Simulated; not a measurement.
H4NSSi, SMILES `[SiH3][N+]S` (charge 1, multiplicity 3).

Z-matrix (Å, degrees):
```
N
S 1 1.5722
H 2 1.3676 1 97.73
Si 1 1.7980 2 166.14 3 -149.19
H 4 1.4698 1 105.45 2 45.17
H 4 1.4731 5 116.07 1 113.26
H 4 1.4759 5 115.12 6 137.25
```
Charge +1, spin multiplicity 3.

Q: Give the CASSCF energy, the corrected energy and the weight of the reference for frozen-core fic-MRCISD+Q@CASSCF(2e,2o)/cc-pVTZ // B3LYP-D3(BJ)/def2-TZVP.

A: 
- CASSCF energy: -742.9515 Ha
- corrected energy: -743.4597 Ha
- weight of the reference: 0.864
